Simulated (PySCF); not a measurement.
**Two probes of the same atoms: core binding energy and nuclear shielding**

Species: C₄H₁₀Ge.
Z-matrix (Å and degrees, PBE0-D3(BJ)/def2-SVP geometry), rows numbered from 1:
```
C 
C   1  1.3362
Ge  2  1.9412  1  123.54
C   3  1.9627  2  111.06  1   114.06
C   4  1.5229  3  113.71  2   178.08
H   1  1.0963  2  122.09  3  -178.94
H   1  1.0962  2  121.89  3     1.27
H   2  1.0979  1  118.42  3   178.81
H   3  1.5451  2  108.04  1    -6.74
H   3  1.5457  2  110.04  1  -125.43
H   4  1.1027  3  107.45  2    55.00
H   4  1.1025  3  107.17  2   -58.81
H   5  1.1019  4  111.67  3    59.74
H   5  1.1018  4  111.69  3   179.77
H   5  1.1016  4  111.63  3   -60.14
```

Binding energies: delta-SCF UKS SCAN, pcX-2 on the ionised atom, pcseg-1 elsewhere, spin-free X2C in PySCF. Shieldings: GIAO PBE0/pcSseg-1, non-relativistic, same geometry.

```tsv
atom	isotropic shielding (ppm)
C1	41.7
C2	41.1
C4	175.5
C5	172.6
```

Problem. What are the C 1s binding energies of these atoms?

Solution. 
```tsv
atom	environment	C 1s (eV)	isotropic shielding (ppm)
C2	alkene CH carbon	290.05	41.1
C4	sp3 carbon bound to germanium	290.09	175.5
C1	terminal =CH2 carbon	290.26	41.7
C5	methyl carbon	290.60	172.6
```

By binding energy: C2 ≈ C4 < C1 < C5. By shielding: C2 < C1 < C5 < C4.

Geometry: PBE0-D3(BJ)/def2-SVP, one conformer, isolated molecule.

Cost: of two timed runs behind this (inputs of 15 atoms), the shorter took 15 s of wall time and the longer 28 s, on one thread of Arm Neoverse V2. Among them: PBE0/pcSseg-1 NMR shielding, 15 s. The hosts were shared, so the times are rough.
